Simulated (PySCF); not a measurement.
# Relativistic effects on the NMR shieldings of Pd(PH3)3(CO) ([O+]#[C-]->[Pd](<-[PH3])(<-[PH3])<-[PH3], CH9OP3Pd)

Geometry:
| atom | x (Å) | y (Å) | z (Å) |
| --- | --- | --- | --- |
| Pd1 | -0.310 | -0.492 | -0.203 |
| P2 | -0.200 | -0.338 | 2.163 |
| H3 | 0.479 | 0.712 | 2.851 |
| H4 | 0.387 | -1.379 | 2.940 |
| H5 | -1.378 | -0.249 | 2.960 |
| P6 | 1.948 | -0.402 | -0.907 |
| H7 | 2.828 | -1.497 | -0.665 |
| H8 | 2.879 | 0.589 | -0.474 |
| H9 | 2.289 | -0.280 | -2.286 |
| P10 | -1.248 | 1.581 | -0.880 |
| H11 | -2.603 | 1.909 | -0.581 |
| H12 | -1.338 | 1.944 | -2.255 |
| H13 | -0.734 | 2.845 | -0.463 |
| C14 | -1.248 | -2.048 | -0.871 |
| O15 | -1.783 | -2.971 | -1.285 |

Level of theory for the GIAO shieldings: PBE0/pcSseg-1 (x2c-TZVPall-2c with s functions decontracted on Pd, pcSseg-1 with s functions decontracted on P), isolated molecule, finite nuclei, PBE0-D3(BJ)/def2-SVP geometry (PySCF integrals, density fitting).

Equivalent atoms are averaged.

Isotropic shieldings, SFX2C-1e:
```json
{"atoms": "Pd1", "σ (ppm)": "503"}
{"atoms": "P2/P6/P10", "σ (ppm)": "546.1"}
{"atoms": "O15", "σ (ppm)": "-85.6"}
{"atoms": "C14", "σ (ppm)": "-25.0"}
{"atoms": "H3/H4/H5/H7/H8/H9/H11/H12/H13", "σ (ppm)": "28.08"}
```

Question: Give the shieldings of the two-component calculation and the changes.

Answer: 
```csv
atoms,place against the nearest atom past Zn,spin change,"σ, full (ppm)"
Pd1,itself,+686,1189
P2/P6/P10,bonded,+23.6,569.7
O15,2 bonds away,+1.7,-83.9
C14,bonded,+3.9,-21.1
H3/H4/H5/H7/H8/H9/H11/H12/H13,2 bonds away,+0.26,28.34
```

Spin change: spin–orbit X2C less spin-free X2C; at a heavy nucleus it also holds the spin-dependent field terms, which shield all compounds of the element alike (a few ppm at F already). Among H and C the largest spin change is at C14 (bonded): shielded by 3.9 ppm, so its chemical shift falls against a spin-free estimate.

Question: How much does spin–orbit coupling lower the total energy, and what happens to the HOMO–LUMO gap?

Answer: With screened-nuclear spin–orbit coupling the energy falls by 13.0 eV, nearly all of it in the cores of the heavy atoms; the gap goes from 5.86 to 5.81 eV.

Run times: of two timed runs behind this (inputs of 15 atoms), the shorter took 2 min of wall time and the longer 8 min, on one thread of Arm Neoverse V1. The hosts were shared with other jobs, which can slow a run.
